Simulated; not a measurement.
Reactions of CH₉NOSi₂, SMILES `C[SiH](N)O[SiH3]`.

Isolated molecules relaxed with PBE0-D4/def2-TZVP; ΔE leaves out vibrations. CBS: MP2 limit from def2 TZ/QZ plus the TZ coupled-cluster correction, frozen cores. This one scheme is used for every species. Functionals use def2-TZVPP. B3LYP here is the variant with VWN-RPA as its local correlation; programs differ in this. For As, Ge outer-core shells are correlated without core-valence functions, which leaves a few kJ/mol of doubt a bond. Scalar relativity is left out up to krypton. Each species was taken in one conformer, which may not be the lowest.

```json
{"reaction": "`C[SiH](N)O[SiH3]` → `C[Si](N)(O)[SiH3]`", "CCSD(T)/CBS(def2) (kJ/mol)": "?"}
{"reaction": "`C[SiH](N)O[SiH3]` + `CN[AsH]N` → `N[SiH](N)O[SiH3]` + `CN[AsH]C`", "CCSD(T)/CBS(def2) (kJ/mol)": "?"}
{"reaction": "`C[SiH](N)O[SiH3]` + H₂S → `C[SiH](N)S` + `O[SiH3]`", "CCSD(T)/CBS(def2) (kJ/mol)": "64"}
{"reaction": "`C[SiH](N)O[SiH3]` → `CN([SiH3])[SiH2]O`", "CCSD(T)/CBS(def2) (kJ/mol)": "144"}
{"reaction": "`C[SiH](N)O[SiH3]` → `CO[SiH2][SiH2]N`", "CCSD(T)/CBS(def2) (kJ/mol)": "247"}
{"reaction": "`C[SiH](N)O[SiH3]` + `CB(N)O` → `CB(N)O[SiH3]` + `C[SiH](N)O`", "CCSD(T)/CBS(def2) (kJ/mol)": "16"}
{"reaction": "`C[SiH](N)O[SiH3]` → `C[SiH2]O[SiH2]N`", "CCSD(T)/CBS(def2) (kJ/mol)": "1"}
{"reaction": "`C[SiH](N)O[SiH3]` + `[CH3][GeH]([SH])[Cl]` → `C[S][GeH]([CH3])[Cl]` + `N[SiH2]O[SiH3]`", "CCSD(T)/CBS(def2) (kJ/mol)": "69"}
{"reaction": "`C[SiH](N)O[SiH3]` + CH₄ → `C[SiH](C)O[SiH3]` + NH₃", "CCSD(T)/CBS(def2) (kJ/mol)": "67"}
{"reaction": "`C[SiH](N)O[SiH3]` + HCl → `C[SiH](N)Cl` + `O[SiH3]`", "CCSD(T)/CBS(def2) (kJ/mol)": "?"}
```

Question: Fill in the missing values. (An estimate is asked.)

Answer: the program gave: `C[SiH](N)O[SiH3]` → `C[Si](N)(O)[SiH3]`: +114.2 kJ/mol; `C[SiH](N)O[SiH3]` + `CN[AsH]N` → `N[SiH](N)O[SiH3]` + `CN[AsH]C`: -68.5 kJ/mol; `C[SiH](N)O[SiH3]` + HCl → `C[SiH](N)Cl` + `O[SiH3]`: +14.6 kJ/mol.

Largest T1 diagnostic: 0.012, for `C[Si](N)(O)[SiH3]`.

Wall times of runs on species here (2 to 15 atoms): PBE0-D4/def2-TZVPP single point (22 runs), 0.2 to 10 s each on 2 to 4 threads, plus one NVIDIA H100 GPU for 6 of the runs; PBE0-D4/def2-TZVP vibrational analysis (13 runs), 1.5 s to 3.1 min each on 2 to 4 threads, plus one NVIDIA H100 GPU for 3 of the runs. They ran on various AMD EPYC, Arm Neoverse and Intel Xeon processors (where recorded). Some hosts and some GPUs were shared, and the program was a development build.
